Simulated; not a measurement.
Reactions of CH$_{6}$O$_{2}$SiZn, SMILES `C[O][Zn][O][SiH3]`.

Computed with an electronic-structure code on PBE0-D4/def2-TZVP structures; ΔE is electronic, products minus reactants. CCSD(T)/CBS adds triple-zeta CCSD(T) − MP2 to the extrapolated MP2 energy (def2 sets, frozen cores). This one scheme is used for every species. DFT in def2-TZVPP. Elements past krypton have def2 core potentials. For Ga, Te outer-core shells are correlated without core-valence functions, which leaves a few kJ/mol of doubt a bond. Scalar relativity is left out up to krypton. Each species was taken in one conformer, which may not be the lowest.

| reaction | ωB97X-V (kJ/mol) |
| --- | --- |
| `C[O][Zn][O][SiH3]` + `CNC` → `C[N](C)[Zn][O][SiH3]` + CH₃OH | 23 |
| `C[O][Zn][O][SiH3]` → `C[O][Zn][OH]` + `[SiH2]` | 352 |
| `C[O][Zn][O][SiH3]` + H₂ → `[SiH3][O][ZnH]` + CH₃OH | -10 |
| `C[O][Zn][O][SiH3]` + `O[SiH3]` → `[SiH3][O][Zn][O][SiH3]` + CH₃OH | -30 |
| `C[O][Zn][O][SiH3]` + `[NH2][GaH][SiH3]` → `[SiH3][NH][GaH][SiH3]` + `C[O][Zn][OH]` | 54 |
| `C[O][Zn][O][SiH3]` + H₂O → `[OH][Zn][O][SiH3]` + CH₃OH | -10 |
| `C[O][Zn][O][SiH3]` + `B[TeH]` → `B[Te]C` + `[OH][Zn][O][SiH3]` | -68 |
| `C[O][Zn][O][SiH3]` + `[OH][Al]([OH])[Cl]` → `[OH][Al]([Cl])[O][SiH3]` + `C[O][Zn][OH]` | 0 |
| `C[O][Zn][O][SiH3]` + `BN[SiH2]C` → `BN([SiH3])[SiH2]C` + `C[O][Zn][OH]` | 66 |
| `C[O][Zn][O][SiH3]` + `NCSS` → `CNCSS` + `[OH][Zn][O][SiH3]` | -37 |

Problem. Give the CCSD(T)/CBS values in the same order. (Estimate.)

Solution. Computed: 22, 343, -2, -33, 53, -8, -82, 0, 64, -42 kJ/mol.

Largest T1 diagnostic: 0.017, for `C[O][Zn][OH]`.

Wall times of runs on species here (2 to 15 atoms): PBE0-D4/def2-TZVPP single point (22 runs), 0.05 to 5 s each on 2 to 4 threads, plus one NVIDIA H100 GPU for 4 of the runs; PBE0-D4/def2-TZVP vibrational analysis (20 runs), 0.15 s to 3.8 min each on 2 to 4 threads, plus one NVIDIA H100 GPU for 4 of the runs. They ran on various AMD EPYC, Arm Neoverse and Intel Xeon processors (where recorded). Some hosts and some GPUs were shared, and the program was a development build.
